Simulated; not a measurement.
Question: Spin polarisation of the 5f3 shell in the uranium ion U3+. Start: [Rn] 5f(up 1.5, down 1.5); electrons of 5f are moved from spin down to spin up, other shells keep equal spins. All-electron calculation, non-relativistic Kohn-Sham, r2SCAN, spin-polarised, spherical densities, point nucleus; meta-GGA in the generalised Kohn-Sham scheme. Program: a radial shooting solver on a logarithmic mesh with Libxc functionals. Estimate the energy gained and the exchange splitting at a moment of 3 Bohr magnetons.

Answer: At moment 3 the spin-polarisation energy is -1.925 eV and the 5f exchange splitting 2.567 eV, that is 0.856 eV per Bohr magneton; E = -I m^2/4 would give I = 0.856 eV.

Run times: of two timed runs behind this, the shorter took 0.23 s of wall time and the longer 0.24 s, on one thread (processor not recorded).
